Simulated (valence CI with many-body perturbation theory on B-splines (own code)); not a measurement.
**Energy levels of Cf82+**

Calculated by configuration interaction combined with many-body perturbation theory (CI+MBPT): six valence electrons over a frozen Dirac-Fock core [Ne], radial functions for each j: 9 s, 9 p, 8 d, 6 f, 3 g, 1 h, with the one-electron correlation potential Σ1 (screened to all orders), the two-electron term Σ2, the three-electron term Σ3, Breit, model QED; selected single and double excitations, second order for the rest, scaled by the run's own slope (own B-spline code, finite nucleus).

No measured spectrum was set against this ion. As an estimate, large intervals hold to a few tenths of a per cent, small ones and those within an open d or f shell to about a per cent. Among the levels kept, up to 1400 cm⁻¹ of a level comes from second order outside the variational space, and about a tenth of that is noise between levels of different J, which matters for small intervals.

Levels 1 to 45 of 57, with energies above the lowest level, (3s^2 3p1/2^2 3p3/2^2) J=2. "Leading %" is the weight of the configuration and term that name the level; weights of strongly mixed levels are sums over their largest components and can fall short, and the name can then belong to a minority configuration. In the jj column 3d3/2^4 stands for four electrons in 3d with j = 3/2. Lifetimes count E1, E2, E3, M1 and M2 decay at the calculated energies, and are blank where another channel may lead or the interval is too uncertain; long ones can be off by a factor of two.

| No. | Configuration | Term | J | E (eV) | Leading % | Lifetime | g | Leading jj |
| --- | --- | --- | --- | --- | --- | --- | --- | --- |
| 1 | 3s2.3p4 | 3P | 2 | 0.0 | 67 |  | 1.312 | 3s^2 3p1/2^2 3p3/2^2 (100 %) |
| 2 | 3s2.3p4 | 1S | 0 | 28.7 | 66 | 40.1 ms |  | 3s^2 3p1/2^2 3p3/2^2 (100 %) |
| 3 | 3s2.3p3.3d | 3D° | 2 | 339.3 | 33 | 50.6 ps | 1.035 | 3s^2 3p1/2^2 3p3/2 3d3/2 (100 %) |
| 4 | 3s2.3p3.3d | 3F° | 3 | 352.1 | 27 | 133 ps | 1.053 | 3s^2 3p1/2^2 3p3/2 3d3/2 (100 %) |
| 5 | 3s2.3p3.3d | 3D° | 1 | 352.6 | 36 | 22.6 ps | 1.061 | 3s^2 3p1/2^2 3p3/2 3d3/2 (100 %) |
| 6 | 3s2.3p3.3d | 3P° | 0 | 353.0 | 65 | 428 ms |  | 3s^2 3p1/2^2 3p3/2 3d3/2 (100 %) |
| 7 | 3s2.3p3.3d | 3F° | 4 | 637.4 | 52 | 7.49 ns | 1.230 | 3s^2 3p1/2^2 3p3/2 3d5/2 (100 %) |
| 8 | 3s2.3p3.3d | 3D° | 2 | 650.5 | 34 | 1.17 ps | 1.202 | 3s^2 3p1/2^2 3p3/2 3d5/2 (100 %) |
| 9 | 3s2.3p3.3d | 3D° | 3 | 674.9 | 47 | 419 fs | 1.206 | 3s^2 3p1/2^2 3p3/2 3d5/2 (99 %) |
| 10 | 3s2.3p3.3d | 3D° | 1 | 692.3 | 31 | 651 fs | 1.061 | 3s^2 3p1/2^2 3p3/2 3d5/2 (100 %) |
| 11 | 3s2.3p2.3d2 | 3F | 2 | 693.6 | 41 | 16.9 ps | 0.760 | 3s^2 3p1/2^2 3d3/2^2 (100 %) |
| 12 | 3s2.3p2.3d2 | 3P | 0 | 731.0 | 59 | 12.1 ps |  | 3s^2 3p1/2^2 3d3/2^2 (100 %) |
| 13 | 3s2.3p2.3d2 | 3F | 3 | 1000.2 | 34 | 749 fs | 1.060 | 3s^2 3p1/2^2 3d3/2 3d5/2 (100 %) |
| 14 | 3s2.3p2.3d2 | 3P | 2 | 1015.7 | 23 | 692 fs | 1.149 | 3s^2 3p1/2^2 3d3/2 3d5/2 (100 %) |
| 15 | 3s2.3p2.3d2 | 1G | 4 | 1021.0 | 27 | 673 fs | 1.034 | 3s^2 3p1/2^2 3d3/2 3d5/2 (100 %) |
| 16 | 3s2.3p2.3d2 | 3P | 1 | 1024.4 | 38 | 659 fs | 1.485 | 3s^2 3p1/2^2 3d3/2 3d5/2 (100 %) |
| 17 | 3s2.3p2.3d2 | 3F | 4 | 1318.5 | 34 | 382 fs | 1.171 | 3s^2 3p1/2^2 3d5/2^2 (99 %) |
| 18 | 3s2.3p2.3d2 | 3P | 2 | 1333.0 | 23 | 343 fs | 1.185 | 3s^2 3p1/2^2 3d5/2^2 (100 %) |
| 19 | 3s2.3p2.3d2 | 3P | 0 | 1370.1 | 62 | 313 fs |  | 3s^2 3p1/2^2 3d5/2^2 (99 %) |
| 20 | 3s2.3p4 | 3P | 1 | 1418.1 | 99 | 29.2 ps | 1.479 | 3s^2 3p1/2 3p3/2^3 (99 %) |
| 21 | 3s2.3p4 | 1D | 2 | 1430.3 | 67 | 28.9 ps | 1.136 | 3s^2 3p1/2 3p3/2^3 (99 %) |
| 22 | 3s.3p5 | 3P° | 2 | 1710.8 | 82 | 106 fs | 1.432 | 3s 3p1/2^2 3p3/2^3 (82 %) |
| 23 | 3s2.3p3.3d | 5D° | 1 | 1729.0 | 29 | 223 fs | 1.158 | 3s^2 3p1/2 3p3/2^2 3d3/2 (67 %) |
| 24 | 3s2.3p3.3d | 3F° | 2 | 1742.1 | 42 | 19.4 ps | 1.029 | 3s^2 3p1/2 3p3/2^2 3d3/2 (97 %) |
| 25 | 3s2.3p3.3d | 5D° | 0 | 1744.4 | 55 | 16.8 ps |  | 3s^2 3p1/2 3p3/2^2 3d3/2 (99 %) |
| 26 | 3s2.3p3.3d | 3D° | 1 | 1752.4 | 30 | 149 fs | 1.056 | 3s^2 3p1/2 3p3/2^2 3d3/2 (69 %) |
| 27 | 3s2.3p3.3d | 3G° | 3 | 1752.4 | 38 | 1.71 ps | 1.042 | 3s^2 3p1/2 3p3/2^2 3d3/2 (99 %) |
| 28 | 3s2.3p3.3d | 3G° | 4 | 1761.1 | 50 | 156 ps | 1.026 | 3s^2 3p1/2 3p3/2^2 3d3/2 (100 %) |
| 29 | 3s2.3p3.3d | 3F° | 2 | 1783.2 | 68 | 471 fs | 0.776 | 3s^2 3p1/2 3p3/2^2 3d3/2 (98 %) |
| 30 | 3s2.3p3.3d | 3D° | 3 | 1804.0 | 33 | 30.0 fs | 1.144 | 3s^2 3p1/2 3p3/2^2 3d3/2 (99 %) |
| 31 | 3s2.3p3.3d | 3D° | 2 | 1819.0 | 31 | 18.3 fs | 1.240 | 3s^2 3p1/2 3p3/2^2 3d3/2 (87 %) |
| 32 | 3s2.3p3.3d | 3P° | 1 | 1829.3 | 27 | 21.5 fs | 1.273 | 3s^2 3p1/2 3p3/2^2 3d3/2 (91 %) |
| 33 | 3s2.3p3.3d | 3D° | 1 | 1849.3 | 27 | 11.6 fs | 1.034 | 3s^2 3p1/2 3p3/2^2 3d3/2 (71 %) |
| 34 | 3s.3p4.3d | 5D | 2 | 2029.0 | 31 | 268 fs | 1.373 | 3s 3p1/2^2 3p3/2^2 3d3/2 (93 %) |
| 35 | 3s.3p4.3d | 5P | 1 | 2034.3 | 36 | 195 fs | 1.678 | 3s 3p1/2^2 3p3/2^2 3d3/2 (93 %) |
| 36 | 3s2.3p3.3d | 5D° | 4 | 2034.5 | 54 | 41.1 ps | 1.288 | 3s^2 3p1/2 3p3/2^2 3d5/2 (100 %) |
| 37 | 3s2.3p3.3d | 3D° | 3 | 2035.1 | 53 | 28.5 ps | 1.303 | 3s^2 3p1/2 3p3/2^2 3d5/2 (100 %) |
| 38 | 3s.3p4.3d | 5D | 3 | 2042.8 | 28 | 177 fs | 1.271 | 3s 3p1/2^2 3p3/2^2 3d3/2 (96 %) |
| 39 | 3s.3p4.3d | 3F | 4 | 2048.9 | 37 | 165 fs | 1.189 | 3s 3p1/2^2 3p3/2^2 3d3/2 (93 %) |
| 40 | 3s2.3p3.3d | 3F° | 4 | 2051.6 | 71 | 66.4 ps | 1.162 | 3s^2 3p1/2 3p3/2^2 3d5/2 (100 %) |
| 41 | 3s2.3p3.3d | 3G° | 5 | 2055.0 | 100 | 73.2 ps | 1.175 | 3s^2 3p1/2 3p3/2^2 3d5/2 (100 %) |
| 42 | 3s2.3p3.3d | 3D° | 1 | 2059.8 | 50 | 1.52 ps | 0.835 | 3s^2 3p1/2 3p3/2^2 3d5/2 (99 %) |
| 43 | 3s2.3p3.3d | 1S° | 0 | 2062.6 | 57 | 1.72 ps |  | 3s^2 3p1/2 3p3/2^2 3d5/2 (99 %) |
| 44 | 3s.3p4.3d | 3D | 1 | 2068.4 | 25 | 112 fs | 1.065 | 3s 3p1/2^2 3p3/2^2 3d3/2 (66 %) |
| 45 | 3s2.3p2.3d2 | 5G | 2 | 2074.6 | 18 | 263 fs | 0.854 | 3s^2 3p1/2 3p3/2 3d3/2^2 (65 %) |

The ionisation energy to 3s2.3p3 2P°_3/2 of the next ion comes out as 11655 eV (NIST: 11650 ± 170 eV (theoretical)). All 57 levels together are meant to be complete up to 2115.9 eV.

The run behind this took 7.5 min of wall time on one thread of Intel Xeon at 2.3 GHz. The host was shared with other jobs.
